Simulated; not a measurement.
Results at the PBE0-D4/def2-TZVP geometry: ideal-gas entropy at 298 K and 1 bar (rigid rotor, harmonic PBE0-D4/def2-TZVP) 310 J/(mol·K); HOMO–LUMO gap (PBE0/def2-TZVPP) 6.58 eV; zero-point energy (PBE0-D4/def2-TZVP) 146.0 kJ/mol.

Each molecule was computed in one conformer, which needn't be the lowest.

(1) Which molecule gave them?
A. `N=CN=CF`
B. `NC1=NC1F`
C. `F[C@H]1B[C@@H]1F`
D. `FC1N=CN1`

Results:

(1) A. The others give `F[C@H]1B[C@@H]1F`: 294, 5.62, 127.7; `NC1=NC1F`: 295, 8.28, 146.6; `FC1N=CN1`: 281, 6.95, 149.5.

Wall-clock times of runs on species here: PBE0-D4/def2-TZVP vibrational analysis (4 runs), 87 s to 1.8 min each. They ran on 2 threads of various Arm Neoverse and Intel Xeon processors. Shared hosts; development build.
